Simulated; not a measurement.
Reactions of CH$_{3}$F$_{2}$InO, SMILES `C[O][In]([F])[F]`.

Calculated with an electronic-structure code (gas phase, PBE0-D4/def2-TZVP geometries, no zero-point term in ΔE). CCSD(T)/CBS is the MP2 limit (def2-TZVPP, def2-QZVPP) plus CCSD(T) − MP2 in def2-TZVPP, frozen cores. This one scheme is used for every species, atoms too. DFT in def2-TZVPP. B3LYP here is the variant with VWN-RPA as its local correlation; programs differ in this. Open shells (•) are unrestricted, without spin–orbit coupling. Spin–orbit coupling would lower the free atoms: a little for C, F, O; strongly for In. Elements past krypton have def2 core potentials. Bonds to Br, Ga, Hf, In, Se, Sn are less sure, by a few kJ/mol each and by 10 to 20 or more in all where they break to atoms, as the def2 sets lack core-valence functions. Scalar relativity is left out up to krypton. One conformer a species, not always the lowest.

```
                                                                                           reaction  B3LYP-D4 (eV)  CCSD/CBS(def2) (eV)
                                              `C[O][In]([F])[F]` + HBr → `[F][In]([F])[Br]` + CH₃OH          -1.15                -1.19
`C[O][In]([F])[F]` + `C[Se][Hf]([Cl])([Cl])[Cl]` → `C[Se][In]([F])[F]` + `C[O][Hf]([Cl])([Cl])[Cl]`          -1.77                -1.71
                                                   `C[O][In]([F])[F]` → C• + 2 F• + 3 H• + In• + O•          28.20                28.20
                                              `C[O][In]([F])[F]` + H₂S → `[F][In]([F])[SH]` + CH₃OH          -0.82                -0.82
                              `C[O][In]([F])[F]` + `[SH][SnH3]` → `C[S][SnH3]` + `[OH][In]([F])[F]`          -0.43                -0.48
                                          `C[O][In]([F])[F]` + CH₃NH₂ → `C[NH][In]([F])[F]` + CH₃OH           0.05                 0.01
                                                         `C[O][In]([F])[F]` → `[F][InH][F]` + `C=O`           0.95                 1.07
                      `C[O][In]([F])[F]` + `N#[C][GaH][Cl]` → `C[O][In]([F])[Cl]` + `N#[C][GaH][F]`          -0.34                -0.34
                                              `C[O][In]([F])[F]` + NH₃ → `C[O][In]([NH2])[F]` + H–F           0.38                 0.28
                                                    `C[O][In]([F])[F]` + H₂ → `[F][InH][F]` + CH₃OH          -0.26                -0.27
```

**Question.** Give the CCSD(T)/CBS values in the same order. (Best estimate.)

**Answer.** The program gave: -1.15, -1.64, 28.80, -0.80, -0.50, 0.01, 1.10, -0.33, 0.27, -0.20 eV.

Largest T1 diagnostic: 0.018, for `[OH][In]([F])[F]`.

Wall times of runs on species here (2 to 10 atoms): PBE0-D4/def2-TZVPP single point (23 runs), 0.05 to 67 s each on 2 to 4 threads; CCSD(T)/def2-QZVPP single point (8 runs), 0.15 to 87 s each on 2 threads, plus one NVIDIA H100 GPU for one of the runs; CCSD(T)/def2-TZVPP single point (23 runs), 0.1 s to 4.8 min each on 2 to 4 threads, plus one NVIDIA H100 GPU for 4 of the runs; PBE0-D4/def2-TZVP vibrational analysis (21 runs), 0.15 s to 2.9 min each on 2 to 4 threads, plus one NVIDIA H100 GPU for one of the runs. They ran on various AMD EPYC and Arm Neoverse processors (where recorded). Some hosts and some GPUs were shared with other jobs. The program was a development build.
